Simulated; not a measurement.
ZrCp*Br3 (C10H15Br3Zr). Charge 0, multiplicity 1. Geometry PBE-D4/def2-SVP.

```xyz
29

Zr    0.8096    0.3025    1.6610
C    -2.5913    0.7345    0.5785
C    -1.2108    0.3149    0.1730
C    -0.2242    1.1561   -0.4483
C    -0.3623    2.6293   -0.6969
C     0.8807    0.3269   -0.8473
C     2.0683    0.7599   -1.6539
C     0.5849   -1.0246   -0.4564
C     1.4168   -2.2282   -0.7854
C    -0.7034   -1.0302    0.1823
C    -1.4310   -2.2354    0.7009
H    -3.2840    0.6312   -0.2852
H    -2.6247    1.7890    0.9115
H    -2.9896    0.1149    1.4041
H     0.6234    3.1257   -0.7744
H    -0.9285    3.1317    0.1117
H    -0.9097    2.8164   -1.6461
H     2.9728    0.1687   -1.4132
H     1.8622    0.6239   -2.7379
H     2.3151    1.8251   -1.4875
H     2.5000   -1.9993   -0.7791
H     1.1634   -2.6005   -1.8018
H     1.2486   -3.0550   -0.0705
H    -0.7317   -3.0381    1.0020
H    -2.1056   -2.6502   -0.0791
H    -2.0590   -1.9905    1.5798
Br    2.6936    1.9906    1.5616
Br    1.7976   -1.7913    2.6860
Br   -0.7813    1.2021    3.4106
```

In the def2 sets Zr takes a core potential; there is no spin–orbit coupling. LC-ωPBE has ω = 0.4 bohr⁻¹. Single mean-field runs in def2-TZVP are fitted with def2-universal-jkfit.

Task: Estimate the orbital energies around the gap (eV) with PBE-D4/def2-SVP, PBE-D4/def2-TZVP, r2SCAN-D4/def2-TZVP, PBE0-D4/def2-SVP, LC-ωPBE/def2-TZVP.

Result: 
| orbital | PBE-D4/def2-SVP | PBE-D4/def2-TZVP | r2SCAN-D4/def2-TZVP | PBE0-D4/def2-SVP | LC-ωPBE/def2-TZVP |
| --- | --- | --- | --- | --- | --- |
| HOMO−5 | -7.28 | -7.37 | -7.69 | -8.60 | -11.45 |
| HOMO−4 | -6.93 | -7.02 | -7.34 | -8.21 | -10.98 |
| HOMO−3 | -6.88 | -6.98 | -7.29 | -8.16 | -10.93 |
| HOMO−2 | -6.67 | -6.77 | -7.10 | -7.89 | -10.57 |
| HOMO−1 | -6.03 | -6.08 | -6.28 | -7.13 | -9.58 |
| HOMO | -6.01 | -6.05 | -6.25 | -7.11 | -9.56 |
| LUMO | -2.67 | -2.76 | -2.67 | -1.98 | 0.00 |
| LUMO+1 | -2.67 | -2.75 | -2.66 | -1.98 | 0.01 |
| LUMO+2 | -2.31 | -2.39 | -2.24 | -1.56 | 0.48 |
| LUMO+3 | -0.82 | -0.93 | -0.79 | -0.07 | 1.86 |
| LUMO+4 | -0.81 | -0.93 | -0.79 | -0.07 | 1.86 |
| LUMO+5 | -0.31 | -0.58 | -0.05 | 0.38 | 2.02 |

Wall time of the runs with 29 atoms in the input: PBE-D4/def2-TZVP single point, 9.6 s; PBE0-D4/def2-SVP single point, 10 s; PBE-D4/def2-SVP single point, 12 s; LC-wPBE/def2-TZVP single point, 12 s; r2SCAN-D4/def2-TZVP single point, 12 s. They ran on one NVIDIA H100 GPU, with 2 threads of AMD EPYC 7R13. Launch command: `dft run in.yaml --threads 2 --pin off --events-out ev --progress --plain --max-ram 32768MiB --backend cuda --devices 0, --max-vram 18GiB`. Each time covers all that its run computed. The hosts and some GPUs were shared with other jobs. The program was a development build.
